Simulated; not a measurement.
Results of a calculation; reference values are marked as such.
Ionisation ladder of cobalt, from Co22+ to Co26+. Each ion is in the ground configuration listed by NIST, and IE = E(next ion) - E(this ion), with E = 0 for the bare nucleus. Code: a radial shooting solver on a logarithmic mesh with Libxc functionals. Model: non-relativistic Kohn-Sham, LDA (Slater exchange, Perdew-Wang correlation), spin-unpolarised, spherical densities, point nucleus.

species  configuration  E (hartree)  IE, Delta-SCF (eV)  -e(HOMO) (eV)  HOMO  <r> HOMO (bohr)  IE, NIST (eV)       kind  error (eV)
Co22+     [He] 2s2 2p1   -938.61456              1937.3         1881.5    2p            0.203           1961  semi-emp.       -23.5
Co23+         [He] 2s2   -867.41972              2095.6         2048.9    2s            0.236           2119  semi-emp.       -23.8
Co24+         [He] 2s1   -790.40637              2184.3         2141.8    2s            0.233         2218.9     theory       -34.5
Co25+             [He]   -710.13315              9474.9         9274.6    1s           0.0565         9544.2     theory       -69.3
Co26+              1s1   -361.93629              9848.8         9672.3    1s           0.0558        10012.1     theory      -163.3

Reference values: NIST Atomic Spectra Database (exp. = measured, semi-emp. = semi-empirical, theory = theoretical value adopted there). Errors are taken from the NIST values before rounding. The ionisation energy per charge of the ion left behind rises most, in proportion, at Co25+ ([He]), from 87.374 to 364.42 eV. Relativity is left out here; it binds the outer s electron of Co26+ more strongly by about 100 eV or 1 % (one-electron estimate). Spin polarisation and multiplet splitting are left out, so open shells lie too high by an amount that depends on their filling.

Beside tabulated values, note that spin-unpolarised runs miss the spin-polarisation part of the exchange energy of open shells.

Time and hardware: 5 timed runs behind this took 0.02 to 0.03 s of wall time each (median 0.02 s), on one thread (processor not recorded).
